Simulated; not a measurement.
Input (wB97X/def2-TZVPD):

Input:
```yaml
crystal:
  periodic: [false, false, false]
  atoms:
    - {symbol: Sc, position_ang: [-0.00000000, -0.00000000, -0.00000000]}
    - {symbol: F, position_ang: [-1.64065751, -0.99238502, 0.05453133]}
    - {symbol: F, position_ang: [0.02527590, 1.77173437, -0.73476338]}
    - {symbol: F, position_ang: [1.61538161, -0.77934935, 0.68023204]}
basis:
  gaussian:
    orbitals: def2-TZVPD
hamiltonian:
  xc: {name: wB97X}
total_charge: -1
magnetization: {spin_polarized: true, initial_magnetization: 1}
```

Output:

```
WARN dft: RAYON_NUM_THREADS=1 ignored (pool sized by the plan → 1); use --threads N
Functional definition: wB97X
integrals: 0.12 GiB planned
1115 factors; their error is unknown
integrals: 0.15 GiB planned
269 factors; integrals over basis functions are off by at most 5.9e-5 eV
mean field: 1.33 GiB planned
mean field evaluation 1: about -28858.4308 eV, gradient 1.6e1 eV
mean field evaluation 2: about -28858.1254 eV, gradient 2.7e1 eV
mean field evaluation 4: about -28860.2847 eV, gradient 1.1e0 eV
mean field evaluation 8: about -28860.3440 eV, gradient 1.1e-1 eV
mean field evaluation 16: about -28860.3872 eV, gradient 1.4e-4 eV
mean field -28860.38718790 eV, -1060.5996668823 hartree, gradient 4.7e-5 eV, S^2 0.750481; 2 other end points of the search recorded, 0 dependent functions left out
reference -28860.38717589 eV, -1060.5996664411 hartree; 25, 24 occupied and 143, 144 virtual orbitals, 1115 factors
Total energy: -28860.38717589 eV, -1060.5996664411 hartree
```
